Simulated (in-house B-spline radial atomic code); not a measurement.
# Cf VI (Cf5+): [Xe] 4f14 5d10 5f7 6s2 6p5 7s1 (an excited or competing configuration)

Method: Dirac-Hartree-Fock, average of configuration, Fermi nucleus of rms radius 5.84348 fm. Calculated with a B-spline radial code for spherical atoms.

Screening seen three ways: the hydrogenic charge with the same mean radius, Z_r = [3n² - l(l+1)]/(2<r>), the one with the same energy, Z_e = n√(-2ε), and Slater's rules. Values are occupation-weighted means over j. An effective charge above Z reflects the relativistic contraction of the inner shells.

| shell | electrons | ε (eV) | <r> (bohr) | Z_r | Z_e | Slater |
| --- | --- | --- | --- | --- | --- | --- |
| 1s | 2 | -136050 | 0.0124 | 120.96 | 100.00 | 97.70 |
| 2s | 2 | -26299 | 0.05115 | 117.31 | 87.93 | 93.85 |
| 2p | 6 | -21881 | 0.04843 | 103.24 | 80.21 | 93.85 |
| 3s | 2 | -6916.8 | 0.1335 | 101.13 | 67.64 | 86.75 |
| 3p | 6 | -5673.2 | 0.1382 | 90.48 | 61.26 | 86.75 |
| 3d | 10 | -4472.9 | 0.1279 | 82.07 | 54.39 | 76.85 |
| 4s | 2 | -1927.9 | 0.2885 | 83.19 | 47.61 | 70.25 |
| 4p | 6 | -1510.6 | 0.3105 | 74.08 | 42.15 | 70.25 |
| 4d | 10 | -1059 | 0.3238 | 64.86 | 35.29 | 58.85 |
| 4f | 14 | -627.06 | 0.3155 | 57.05 | 27.16 | 47.45 |
| 5s | 2 | -511.4 | 0.5928 | 63.25 | 30.65 | 40.35 |
| 5p | 6 | -373.82 | 0.6634 | 55.02 | 26.21 | 40.35 |
| 5d | 10 | -216.38 | 0.7696 | 44.83 | 19.94 | 26.85 |
| 6s | 2 | -131.73 | 1.259 | 42.89 | 18.67 | 14.65 |
| 6p | 5 | -92.658 | 1.486 | 35.67 | 15.66 | 14.65 |
| 5f | 7 | -79.741 | 1.025 | 30.72 | 12.10 | 17.90 |
| 7s | 1 | -48.133 | 2.653 | 27.70 | 13.17 | 7.05 |

The least bound orbital is 7s1/2 at -48.13 eV, and it is also the most diffuse (<r> = 2.653 bohr).

Spin-orbit splittings of the orbital energies (j = l + 1/2 above j = l - 1/2 when positive): 2p 5271 eV, 3p 1246 eV, 3d 241.3 eV, 4p 339.1 eV, 4d 61.22 eV, 4f 16.55 eV, 5p 85.87 eV, 5d 13.21 eV, 6p 17.44 eV, 5f 1.894 eV.

For the 1s electron the small component carries 14.8 % of the norm, the zero-frequency Breit interaction raises the level by 639.3 eV, self-energy by 455.3 eV, and vacuum polarisation lowers it by 125.2 eV.

Time and hardware: the calculation behind this took 2 s of wall time on one thread (processor not recorded).
